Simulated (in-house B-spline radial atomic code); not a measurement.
Orbital energies and mean radii along the 104-electron series, configuration [Rn] 5f14 6d4. The effective charge is n√(-2ε), a non-relativistic measure. Computed with an all-electron radial atomic-structure program (B-spline basis): non-relativistic Hartree-Fock, average of the configuration, point nuclei.

For ions that NIST doesn't list, the configuration is carried over from the isoelectronic series.

This level leaves out relativity, spin-orbit splitting included, which matters for heavy ions.

```json
{"ion": "Fl10+", "Z": "114", "energy of 4f (Eh)": "-50.629", "mean radius of 4f (bohr)": "0.24245", "energy of 5p (Eh)": "-24.398", "mean radius of 5p (bohr)": "0.54926", "effective charge of 4f": "40.251"}
{"ion": "Mc11+", "Z": "115", "energy of 4f (Eh)": "-53.239", "mean radius of 4f (bohr)": "0.23921", "energy of 5p (Eh)": "-25.948", "mean radius of 5p (bohr)": "0.54116", "effective charge of 4f": "41.275"}
{"ion": "Lv12+", "Z": "116", "energy of 4f (Eh)": "-55.921", "mean radius of 4f (bohr)": "0.23604", "energy of 5p (Eh)": "-27.547", "mean radius of 5p (bohr)": "0.53327", "effective charge of 4f": "42.302"}
{"ion": "Ts13+", "Z": "117", "energy of 4f (Eh)": "-58.673", "mean radius of 4f (bohr)": "0.23296", "energy of 5p (Eh)": "-29.193", "mean radius of 5p (bohr)": "0.5256", "effective charge of 4f": "43.331"}
{"ion": "Og14+", "Z": "118", "energy of 4f (Eh)": "-61.496", "mean radius of 4f (bohr)": "0.22996", "energy of 5p (Eh)": "-30.887", "mean radius of 5p (bohr)": "0.51813", "effective charge of 4f": "44.361"}
```

**Question.** How does the screening of 4f change?

**Answer.** Z less the effective charge goes from 73.75 at Z = 114 to 73.64 at Z = 118.

Time and hardware: 5 timed runs behind this took 0.09 to 0.17 s of wall time each (median 0.1 s), on one thread (processor not recorded).
